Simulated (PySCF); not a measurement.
These are PySCF with B3LYP-D3(BJ)/def2-TZVP values and carry that method's errors. All species are isolated molecules in the gas phase. One relaxed conformer stands for a flexible species; it need not be the lowest. B3LYP has the VWN-RPA correlation part, as in Gaussian. 

Reference species (SMILES): `C(C#C)C=C` (neutral, multiplicity 1).

```yaml
HOMO–LUMO gap: 7.20 eV
LUMO: -0.18 eV
```

Changed species: `C=C=C=CC`.

### Question
Give the shifts of the HOMO–LUMO gap and LUMO.

### Answer
the HOMO–LUMO gap drops by 2.22 eV, to 4.98 eV; the LUMO falls by 1.34 eV, to -1.52 eV.
